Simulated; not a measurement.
Initial-state core-level shifts of the nobelium ion No2+ when its valence configuration changes from [Rn] 5f14. Calculated with a radial shooting solver on a logarithmic mesh with Libxc functionals: scalar-relativistic Kohn-Sham, LDA (Slater exchange, Perdew-Wang correlation), spin-polarised, spherical densities, finite nucleus; open shells are filled with parallel spins first (spin-orbit coupling, left out, can overturn this in heavy ions); Fermi nuclear charge, rms radius 5.9 fm (estimated from 0.836 A^(1/3) + 0.57 fm). Shifts are changes of the shell-averaged eigenvalues in eV (positive: less bound); the change of the density at the nucleus, which sets a Mossbauer isomer shift, is in e/bohr^3, on a base of 1.629e+07.

| valence | 2p | 3d | 5d | 6p | density at nucleus |
|---|---|---|---|---|---|
| 5f12 7p2 | -19.287 | -19.932 | -18.879 | -12.862 | +441 |
| 5f13 7s1 | -7.595 | -7.896 | -7.474 | -4.754 | +753 |
| 5f12 6d0.5 7p1.5 | -17.497 | -18.160 | -17.106 | -11.216 | +431 |
| 5f13.5 6d0.5 | -2.967 | -3.121 | -2.917 | -1.637 | +92 |
| 5f12 7s2 | -15.916 | -16.570 | -15.515 | -9.670 | +1667 |
| 5f13 7p1 | -9.381 | -9.674 | -9.261 | -6.485 | +203 |
| 5f12 6d0.5 7s1.5 | -14.944 | -15.614 | -14.555 | -8.781 | +1335 |
| 5f12 7s1 7p1 | -17.581 | -18.232 | -17.178 | -11.246 | +1071 |
| 5f13 6d1 | -5.994 | -6.317 | -5.868 | -3.225 | +191 |

Run times: 10 timed runs behind this took 0.33 to 0.35 s of wall time each (median 0.34 s), on one thread of Arm Neoverse V2. The hosts were shared, so the times are rough.
